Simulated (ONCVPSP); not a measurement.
**Lu: ONCV pseudisation with LDA (Perdew-Wang 92), scalar-relativistic reference atom.**

Input for ONCVPSP 4.0.1:

```
# ATOM AND REFERENCE CONFIGURATION
# atsym  z   nc   nv     iexc    psfile
  Lu 71.00    9    5  -001012      upf
#
#   n    l    f
    1    0    2.00
    2    0    2.00
    2    1    6.00
    3    0    2.00
    3    1    6.00
    3    2   10.00
    4    0    2.00
    4    1    6.00
    4    2   10.00
    4    3   14.00
    5    0    2.00
    5    1    6.00
    5    2    1.00
    6    0    2.00
#
# PSEUDOPOTENTIAL AND OPTIMIZATION
# lmax
    3
#
#   l,   rc,      ep,       ncon, nbas, qcut
    0    1.75    0.00    4    8    6.50
    1    1.30    0.00    5    9    7.50
    2    3.15    0.00    4    9    6.00
    3    1.20    0.00    4    9   15.20
#
# LOCAL POTENTIAL
# lloc, lpopt,  rc(5),   dvloc0
    3    5    1.20    0.00
#
# VANDERBILT-KLEINMAN-BYLANDER PROJECTORs
# l, nproj, debl
    0    3    0.30
    1    2    1.60
    2    1    1.30
    3    0    2.00
#
# MODEL CORE CHARGE
# icmod, fcfact, rcfact
    3    3.75    1.15
#
# LOG DERIVATIVE ANALYSIS
# epsh1, epsh2, depsh
   -4.00    5.00    0.02
#
# OUTPUT GRID
# rlmax, drl
    6.00    0.01
#
# TEST CONFIGURATIONS
# ncnf
    4
# nvcnf
#   n    l    f
    5
    4    3   14.00
    5    0    2.00
    5    1    6.00
    5    2    1.00
    6    0    1.00
#
    5
    4    3   14.00
    5    0    2.00
    5    1    6.00
    5    2    1.00
    6    0    0.00
#
    5
    4    3   14.00
    5    0    2.00
    5    1    6.00
    5    2    0.00
    6    0    0.00
#
    6
    4    3   14.00
    5    0    2.00
    5    1    6.00
    5    2    1.00
    6    0    1.00
    6    1    1.00
#
```

Command:

```bash
oncvpsp.x < Lu.dat > Lu.out
```

The program printed (shortened: citation, most of the input echo, consistency checks and plot data are left out):

```
ONCVPSP  (Optimized Norm-Conservinng Vanderbilt PSeudopotential)
scalar-relativistic version 4.0.1

#   n    l    f        energy (Ha)
    1    0    2.00    -2.3222440E+03
    2    0    2.00    -3.9534229E+02
    2    1    6.00    -3.4792501E+02
    3    0    2.00    -8.9572472E+01
    3    1    6.00    -7.5345648E+01
    3    2   10.00    -5.8237696E+01
    4    0    2.00    -1.7807211E+01
    4    1    6.00    -1.3136714E+01
    4    2   10.00    -7.0452160E+00
    4    3   14.00    -3.6053176E-01
    5    0    2.00    -2.2489255E+00
    5    1    6.00    -1.1681500E+00
    5    2    1.00    -7.0436066E-02
    6    0    2.00    -1.7645374E-01

Reference configufation results
  iterations    35
  all-electron total energy (Ha)   -1.45545224D+04

Begin loop to  construct optimized pseudo wave functions
and semi-local pseudopoentials for all angular momenta

   Wellstate for l =  0  n =  7
     eigenvalue =   0.1235
     asymptotic potential =   0.6235
     half-point radius = 11.1458

Calculating optimized projector #   1

 for l=   0

    Fraction of norm inside rc  0.918261
    Optimizing pswf for qcut=   6.50 a_B^-1,  ecut=  21.13 Ha
    Residual kinetic energy error=  2.24D-05 Ha

    Energy error per electron        Cutoff
         Ha          eV             Ha
         0.01000     0.27211       12.60
         0.00100     0.02721       16.28
         0.00010     0.00272       19.26
         0.00001     0.00027       34.49

Calculating optimized projector #   2

 for l=   0

    Fraction of norm inside rc  0.044549
    Optimizing pswf for qcut=   6.50 a_B^-1,  ecut=  21.13 Ha
    Residual kinetic energy error=  1.19D-05 Ha

    Energy error per electron        Cutoff
         Ha          eV             Ha
         0.01000     0.27211        9.03
         0.00100     0.02721       14.60
         0.00010     0.00272       18.30
         0.00001     0.00027       22.05

Calculating optimized projector #   3

 for l=   0

    Fraction of norm inside rc  0.023146
    Optimizing pswf for qcut=   6.50 a_B^-1,  ecut=  21.13 Ha
    Residual kinetic energy error=  7.39D-06 Ha

    Energy error per electron        Cutoff
         Ha          eV             Ha
         0.01000     0.27211        6.43
         0.00100     0.02721       13.59
         0.00010     0.00272       17.64
         0.00001     0.00027       20.72

   Wellstate for l =  1  n =  6
     eigenvalue =   0.4318
     asymptotic potential =   0.9318
     half-point radius =  3.3701

Calculating optimized projector #   1

 for l=   1

    Fraction of norm inside rc  0.473775
    Optimizing pswf for qcut=   7.50 a_B^-1,  ecut=  28.10 Ha
    Residual kinetic energy error=  6.38D-04 Ha

    Energy error per electron        Cutoff
         Ha          eV             Ha
         0.01000     0.27211       20.16
         0.00100     0.02721       26.87
         0.00010     0.00272       67.28
         0.00001     0.00027      133.04

Calculating optimized projector #   2

 for l=   1

    Fraction of norm inside rc  0.091010
    Optimizing pswf for qcut=   7.50 a_B^-1,  ecut=  28.10 Ha
    Residual kinetic energy error=  3.97D-04 Ha

    Energy error per electron        Cutoff
         Ha          eV             Ha
         0.01000     0.27211       15.86
         0.00100     0.02721       24.12
         0.00010     0.00272      110.64
         0.00001     0.00027      190.33

Calculating optimized projector #   1

 for l=   2

    Fraction of norm inside rc  0.661494
    Optimizing pswf for qcut=   6.00 a_B^-1,  ecut=  17.98 Ha
    Residual kinetic energy error=  9.31D-10 Ha

    Energy error per electron        Cutoff
         Ha          eV             Ha
         0.01000     0.27211        6.70
         0.00100     0.02721        9.15
         0.00010     0.00272       11.26
         0.00001     0.00027       13.04

Calculating optimized projector #   1

 for l=   3

    Fraction of norm inside rc  0.887612
    Optimizing pswf for qcut=  15.19 a_B^-1,  ecut= 115.35 Ha
    Residual kinetic energy error=  6.38D-06 Ha

    Energy error per electron        Cutoff
         Ha          eV             Ha
         0.01000     0.27211       85.57
         0.00100     0.02721       96.21
         0.00010     0.00272      104.79
         0.00001     0.00027      112.71

Construct Vanderbilt / Kleinmman-Bylander projectors

B matrix Hermiticity error, ll=   0
   1   2    2.1735E-04
   1   3   -1.7799E-04
   2   3    6.9608E-06

  Orthonormal projector coefficients  2.4041E+02  2.3110E+01  3.3127E+00

B matrix Hermiticity error, ll=   1
   1   2    2.1580E-04

  Orthonormal projector coefficients -2.5946E+01  2.5834E+01

Model core correction analysis
  based on d2Exc/dn_idn_j

d2excae - all-electron derivatives

   -2.077374D-02   -1.162492D-02   -8.661729D-03   -2.472026D-03
   -1.061760D-03
   -1.162479D-02   -2.427625D-02   -2.149248D-02   -7.070892D-03
   -1.794307D-03
   -8.661615D-03   -2.149245D-02   -2.197969D-02   -1.034716D-02
   -3.427832D-03
   -2.471969D-03   -7.070886D-03   -1.034705D-02   -1.649625D-02
   -1.673060D-02
   -1.061695D-03   -1.794262D-03   -3.427517D-03   -1.672647D-02
   -2.371730D-02

d2excps - pseudofunction derivatives with no core correction

   -3.843918D-02   -1.871270D-02   -1.131206D-02   -2.613758D-03
   -1.615023D-03
   -1.871272D-02   -2.396767D-02   -2.182616D-02   -7.070396D-03
   -1.812946D-03
   -1.131199D-02   -2.182607D-02   -2.335656D-02   -1.065300D-02
   -3.428304D-03
   -2.613706D-03   -7.070376D-03   -1.065289D-02   -1.683037D-02
   -1.679023D-02
   -1.614973D-03   -1.812906D-03   -3.427990D-03   -1.678612D-02
   -2.371621D-02

rms 2nd derivative error    4.146152E-03

rmatch, rhocmatch    0.6227   75.9523

Teter function model core charge with specified parameters

d2excps - pseudofunction derivatives with core correction

   -3.136601D-02   -1.671939D-02   -1.080975D-02   -2.566718D-03
   -1.441993D-03
   -1.671934D-02   -2.307392D-02   -2.162940D-02   -7.050547D-03
   -1.737360D-03
   -1.080966D-02   -2.162931D-02   -2.327204D-02   -1.064347D-02
   -3.412736D-03
   -2.566663D-03   -7.050525D-03   -1.064335D-02   -1.682917D-02
   -1.678871D-02
   -1.441935D-03   -1.737312D-03   -3.412422D-03   -1.678459D-02
   -2.370976D-02

rms 2nd derivative error    2.661531E-03

Pseudoatom total energy -261.124430

Diagnostic tests using Vanderbilt-Kleinman-Bylander pseudopotentials
  1 or more projectors used as specified by nproj input data

   l    rcore       rmatch      e in        delta e   norm test  slope test

   0   1.7527405   1.8059575  -2.2489255   0.0000062   1.0001713   1.0001705
   0   1.7527405   1.8059575  -0.1764537   0.0000037   1.0000473   1.0000353
   0   1.7527405   1.8059575   0.1235463   0.0000286   1.0003244   1.0003244

   1   1.3074243   1.3471205  -1.1681500  -0.0000260   1.0001092   1.0001181
   1   1.3074243   1.3471205   0.4318500  -0.0000392   1.0004489   1.0004489

   2   3.1500665   3.2457093  -0.0704361  -0.0000000   1.0000001   1.0000014

   3   1.2023885   1.2388957  -0.3605318   0.0000004   1.0000010   1.0000017

 Testing for bound ghosts
   n   l    E NL Schr. Eq   E Basis Diag.   E Cutoff

       0                      -15.611270    114.05  WARNING - GHOST(-)
   1   0       -2.248919       -2.248565    114.05
   2   0       -0.176450       -0.107521    114.05

       1                       -8.914428    230.54  WARNING - GHOST(-)
   2   1       -1.168176       -1.165628    230.54

   3   2       -0.070436       -0.067104     34.70

 Testing for highly-localized positive-energy ghosts
       l    <radius>/rc     E Basis Diag.   E Cutoff

       0        0.903939       21.398537    114.05  WARNING - GHOST(+)

       0        0.454053      275.488387    114.05  WARNING - GHOST(+)

       2        0.217711        5.341401     34.70  WARNING - GHOST(+)

Test configuration 0

   n   l     f        eae           eps        diff
   1   0  2.0000-2322.24401022
   2   0  2.0000 -395.34228848
   2   1  6.0000 -347.92501309
   3   0  2.0000  -89.57247164
   3   1  6.0000  -75.34564769
   3   2 10.0000  -58.23769575
   4   0  2.0000  -17.80721084
   4   1  6.0000  -13.13671423
   4   2 10.0000   -7.04521596
   4   3 14.0000   -0.36053176   -0.36053139    3.73D-07
   5   0  2.0000   -2.24892546   -2.24891928    6.18D-06
   5   1  6.0000   -1.16815000   -1.16817598   -2.60D-05
   5   2  1.0000   -0.07043607   -0.07043610   -3.87D-08
   6   0  2.0000   -0.17645374   -0.17645008    3.66D-06

    Total energies and differences
      AE_ref= -1.45545224D+04  AE_tst= -1.45545224D+04  dif=  0.00D+00
      PS_ref= -2.61124430D+02  PS_tst= -2.61124430D+02  dif=  2.27D-13
      PSP excitation error= -2.27D-13

Test configuration 1

   n   l     f        eae           eps        diff
   1   0  2.0000-2322.49614261
   2   0  2.0000 -395.59307610
   2   1  6.0000 -348.17588186
   3   0  2.0000  -89.82281285
   3   1  6.0000  -75.59599748
   3   2 10.0000  -58.48803200
   4   0  2.0000  -18.05772098
   4   1  6.0000  -13.38727143
   4   2 10.0000   -7.29579074
   4   3 14.0000   -0.61103807   -0.61223490   -1.20D-03
   5   0  2.0000   -2.49978244   -2.50011317   -3.31D-04
   5   1  6.0000   -1.41861509   -1.41872010   -1.05D-04
   5   2  1.0000   -0.29946082   -0.29945744    3.38D-06
   6   0  1.0000   -0.38539707   -0.38541346   -1.64D-05

    Total energies and differences
      AE_ref= -1.45545224D+04  AE_tst= -1.45542440D+04  dif=  2.78D-01
      PS_ref= -2.61124430D+02  PS_tst= -2.60845973D+02  dif=  2.78D-01
      PSP excitation error= -7.39D-05

Test configuration 2

   n   l     f        eae           eps        diff
   1   0  2.0000-2322.79349022
   2   0  2.0000 -395.88840786
   2   1  6.0000 -348.47135001
   3   0  2.0000  -90.11703373
   3   1  6.0000  -75.89023649
   3   2 10.0000  -58.78231465
   4   0  2.0000  -18.35232717
   4   1  6.0000  -13.68200396
   4   2 10.0000   -7.59062942
   4   3 14.0000   -0.90571915   -0.90864534   -2.93D-03
   5   0  2.0000   -2.79517797   -2.79588115   -7.03D-04
   5   1  6.0000   -1.71226455   -1.71247997   -2.15D-04
   5   2  1.0000   -0.56362515   -0.56357965    4.55D-05

    Total energies and differences
      AE_ref= -1.45545224D+04  AE_tst= -1.45537455D+04  dif=  7.77D-01
      PS_ref= -2.61124430D+02  PS_tst= -2.60347243D+02  dif=  7.77D-01
      PSP excitation error= -2.73D-04

Test configuration 3

psatom: WARNING lschvkbb convergence error n,l,iter=   3   2   3
ea(ii),et,emin,emax -7.043610E-02 -7.747972E-02 -7.747972E-02 -7.747972E-02
run_config: WARNING for fully non-local PS atom, stg. 1
 WARNING no output for configuration 4

Test configuration 4

   n   l     f        eae           eps        diff
   1   0  2.0000-2322.29887702
   2   0  2.0000 -395.39654526
   2   1  6.0000 -347.97927319
   3   0  2.0000  -89.62652619
   3   1  6.0000  -75.39970084
   3   2 10.0000  -58.29175206
   4   0  2.0000  -17.86145153
   4   1  6.0000  -13.19099266
   4   2 10.0000   -7.09952290
   4   3 14.0000   -0.41482982   -0.41586595   -1.04D-03
   5   0  2.0000   -2.30366485   -2.30384607   -1.81D-04
   5   1  6.0000   -1.22237811   -1.22238177   -3.66D-06
   5   2  1.0000   -0.11216841   -0.11212773    4.07D-05
   6   0  1.0000   -0.20909350   -0.20910839   -1.49D-05
   6   1  1.0000   -0.07549191   -0.07549203   -1.21D-07

    Total energies and differences
      AE_ref= -1.45545224D+04  AE_tst= -1.45543932D+04  dif=  1.29D-01
      PS_ref= -2.61124430D+02  PS_tst= -2.60995219D+02  dif=  1.29D-01
      PSP excitation error= -3.05D-05
```

Note: ghosts flagged at negative energy: s at -424.8 eV, p at -242.6 eV; GHOST(+) flagged for d at 145.3 eV, s at 582.3 eV. A true bound ghost makes a file unfit for plane-wave use.

The run took about 4.7 s on one core of a shared server CPU.
